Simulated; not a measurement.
Species: Bh II. Configuration: [Rn] 5f14 6d4 7s2. Calculated with a radial shooting solver on a logarithmic mesh with Libxc functionals: Dirac Kohn-Sham, LDA (Slater exchange, Perdew-Wang correlation), spin-unpolarised, spherical densities, finite nucleus; open shells fill j = l - 1/2 first; Fermi nuclear charge, rms radius 5.97 fm (estimated from 0.836 A^(1/3) + 0.57 fm).

Normalised radial functions P(r) = r R(r) (large component), r in bohr:

r,6d3/2
0.00102,0.0001
0.001197,0.0001
0.001393,0.0001
0.001635,0.0002
0.001903,0.0002
0.002233,0.0003
0.0026,0.0004
0.003051,0.0006
0.003552,0.0009
0.004168,0.0012
0.004852,0.0018
0.005694,0.0025
0.006629,0.0035
0.007779,0.0051
0.009056,0.0071
0.01063,0.0102
0.01237,0.0142
0.01452,0.0200
0.0169,0.0275
0.01984,0.0380
0.02309,0.0510
0.0271,0.0683
0.03155,0.0881
0.03702,0.1120
0.0431,0.1361
0.05058,0.1599
0.05888,0.1765
0.0691,0.1813
0.08044,0.1672
0.09439,0.1266
0.1099,0.0616
0.129,-0.0297
0.1501,-0.1243
0.1762,-0.2082
0.2051,-0.2463
0.2407,-0.2189
0.2802,-0.1219
0.3288,0.0372
0.3828,0.2021
0.4492,0.3327
0.5229,0.3672
0.6137,0.2846
0.7144,0.1050
0.8384,-0.1468
0.976,-0.3925
1.145,-0.6072
1.333,-0.7386
1.565,-0.7899
1.822,-0.7634
2.138,-0.6759
2.489,-0.5590
2.92,-0.4234
3.4,-0.3004
3.99,-0.1906
4.645,-0.1118
5.451,-0.0562
6.345,-0.0256
7.446,-0.0094
8.669,-0.0031

6d3/2: eigenvalue -13.861 eV, 3 radial nodes at r = 0.123, 0.318, 0.766 bohr, <r> = 1.99 bohr, 90 % of the charge inside 3.04 bohr.

The calculation behind this took 0.18 s (wall time) on one thread (processor not recorded).
